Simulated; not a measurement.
Geometry optimisation, DFT PBE, scalar-relativistic, plane waves, PAW.

input.yaml

```yaml
crystal:
  lattice:
    - [7.67918, 0.0, 0.0]
    - [0.0, 7.67918, 0.0]
    - [0.0, 0.0, 19.79802]
  atoms:
    - { symbol: H, position: [0.409392, 0.0, 0.0505101] }
    - { symbol: H, position: [0.090608, 0.0, 0.0505101] }
    - { symbol: H, position: [0.909392, 0.0, 0.0505101] }
    - { symbol: H, position: [0.590608, 0.0, 0.0505101] }
    - { symbol: H, position: [0.409392, 0.5, 0.0505101] }
    - { symbol: H, position: [0.090608, 0.5, 0.0505101] }
    - { symbol: H, position: [0.909392, 0.5, 0.0505101] }
    - { symbol: H, position: [0.590608, 0.5, 0.0505101] }
    - { symbol: Si, position: [0.25, 0.0, 0.0942266] }
    - { symbol: Si, position: [0.75, 0.0, 0.0942266] }
    - { symbol: Si, position: [0.25, 0.5, 0.0942266] }
    - { symbol: Si, position: [0.75, 0.5, 0.0942266] }
    - { symbol: Si, position: [0.25, 0.25, 0.1627941] }
    - { symbol: Si, position: [0.75, 0.25, 0.1627941] }
    - { symbol: Si, position: [0.25, 0.75, 0.1627941] }
    - { symbol: Si, position: [0.75, 0.75, 0.1627941] }
    - { symbol: Si, position: [0.0, 0.25, 0.2313615] }
    - { symbol: Si, position: [0.5, 0.25, 0.2313615] }
    - { symbol: Si, position: [0.0, 0.75, 0.2313615] }
    - { symbol: Si, position: [0.5, 0.75, 0.2313615] }
    - { symbol: Si, position: [0.0, 0.0, 0.299929] }
    - { symbol: Si, position: [0.5, 0.0, 0.299929] }
    - { symbol: Si, position: [0.0, 0.5, 0.299929] }
    - { symbol: Si, position: [0.5, 0.5, 0.299929] }
    - { symbol: Si, position: [0.25, 0.0969069, 0.3634454] }
    - { symbol: Si, position: [0.75, 0.0969069, 0.3634454] }
    - { symbol: Si, position: [0.25, 0.4030931, 0.3634454] }
    - { symbol: Si, position: [0.75, 0.4030931, 0.3634454] }
    - { symbol: F, position: [0.75, 0.0192055, 0.4443889] }
    - { symbol: F, position: [0.25, 0.4807945, 0.4443889] }
    - { symbol: F, position: [0.75, 0.4807945, 0.4443889] }
    - { symbol: As, position: [0.5072286, 0.4929198, 0.4287307] }
basis:
  ecutwfc: 420.0
kpoints:
  mp_grid: { grid: [2, 2, 1] }
hamiltonian:
  xc: pbe
  pseudopotentials: { kind: paw, paw: { folder: soft_1 } }
scf:
  occupations: { method: gaussian, width: 0.05 }
  lower_state_search: "off"
relax:
  f_tol: 0.03
  max_steps: 60
  adjacent_minimum: "off"
  constraints: [{ sites: [0, 1, 2, 3, 4, 5, 6, 7, 8, 9, 10, 11] }]
```

Launched with:

```bash
$ dft run input.yaml --threads 2 --pin off --max-ram 5120MiB --backend cpu --events-out ev --progress --plain --runs-dir out
```

Where does it end, and by what steps?

The run converged. Limits of this set-up: thin slab, slab without dipole correction. After 14 steps the energy has fallen by 3.612 eV; F30 moved furthest, 1.33 Å. Parted: Si24–Si27 (2.41 → 3.48 Å), F30–As32 (2.00 → 3.06 Å), F31–As32 (1.89 → 3.04 Å).

```json
{"step": "0", "energy less start (eV)": "0.0000", "largest force component (eV/Å)": "4.079", "accepted": "yes"}
{"step": "1", "energy less start (eV)": "-1.5297", "largest force component (eV/Å)": "1.938", "accepted": "yes"}
{"step": "2", "energy less start (eV)": "-2.0386", "largest force component (eV/Å)": "1.367", "accepted": "yes"}
{"step": "3", "energy less start (eV)": "-2.3109", "largest force component (eV/Å)": "0.834", "accepted": "yes"}
{"step": "4", "energy less start (eV)": "-2.5159", "largest force component (eV/Å)": "0.733", "accepted": "yes"}
{"step": "5", "energy less start (eV)": "-2.8535", "largest force component (eV/Å)": "0.663", "accepted": "yes"}
{"step": "6", "energy less start (eV)": "-3.1280", "largest force component (eV/Å)": "0.807", "accepted": "yes"}
{"step": "7", "energy less start (eV)": "-3.3180", "largest force component (eV/Å)": "0.465", "accepted": "yes"}
{"step": "8", "energy less start (eV)": "-3.4747", "largest force component (eV/Å)": "0.323", "accepted": "yes"}
{"step": "9", "energy less start (eV)": "-3.5711", "largest force component (eV/Å)": "0.256", "accepted": "yes"}
{"step": "10", "energy less start (eV)": "-3.5852", "largest force component (eV/Å)": "0.232", "accepted": "yes"}
{"step": "11", "energy less start (eV)": "-3.6090", "largest force component (eV/Å)": "0.076", "accepted": "yes"}
{"step": "12", "energy less start (eV)": "-3.6108", "largest force component (eV/Å)": "0.058", "accepted": "yes"}
{"step": "13", "energy less start (eV)": "-3.6099", "largest force component (eV/Å)": "0.050", "accepted": "no"}
{"step": "14", "energy less start (eV)": "-3.6123", "largest force component (eV/Å)": "0.028", "accepted": "yes"}
```

```xyz
32
Lattice="7.6792 0.0000 0.0000 0.0000 7.6792 0.0000 0.0000 0.0000 19.7980" Properties=species:S:1:pos:R:3
H 3.144 0.000 1.000
H 0.696 0.000 1.000
H 6.983 0.000 1.000
H 4.535 0.000 1.000
H 3.144 3.840 1.000
H 0.696 3.840 1.000
H 6.983 3.840 1.000
H 4.535 3.840 1.000
Si 1.920 0.000 1.865
Si 5.759 0.000 1.865
Si 1.920 3.840 1.865
Si 5.759 3.840 1.865
Si 1.871 1.928 3.206
Si 5.747 1.913 3.171
Si 1.900 5.739 3.282
Si 5.843 5.771 3.222
Si -0.059 1.841 4.555
Si 3.828 1.941 4.519
Si -0.014 5.650 4.766
Si 3.916 5.908 4.541
Si 0.021 -0.018 6.014
Si 3.769 0.108 5.990
Si -0.187 3.601 6.104
Si 4.139 3.925 5.706
Si 1.890 0.285 7.408
Si 5.730 0.523 7.234
Si 1.630 2.598 7.725
Si 5.638 2.917 7.633
F 5.684 -0.221 8.681
F 1.032 2.792 9.224
F 6.221 3.379 9.074
As 3.491 4.089 7.948
```

Whether the end is a true minimum wasn't checked by a vibrational analysis.

Time of the run: 2.9 min on 2 threads of Arm Neoverse V1, on a shared host, peak memory 1.7 GiB.
